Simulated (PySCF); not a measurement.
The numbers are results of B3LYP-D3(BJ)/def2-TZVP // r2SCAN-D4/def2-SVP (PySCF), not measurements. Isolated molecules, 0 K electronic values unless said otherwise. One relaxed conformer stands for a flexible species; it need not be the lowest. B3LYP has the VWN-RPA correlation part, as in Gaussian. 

Reference species: [Rh(H2O)6]3+ (charge +3, multiplicity 1).

```json
{
  "HOMO–LUMO gap": "5.14 eV",
  "LUMO": "-17.02 eV"
}
```

Changed species: [Sc(H2O)6]3+ (M = Sc, multiplicity 1; the reference has M = Rh, multiplicity 1).

Problem. What does the change do to the HOMO–LUMO gap and LUMO?

Solution. the HOMO–LUMO gap rises by 2.83 eV, to 7.97 eV; the LUMO rises by 1.74 eV, to -15.28 eV.
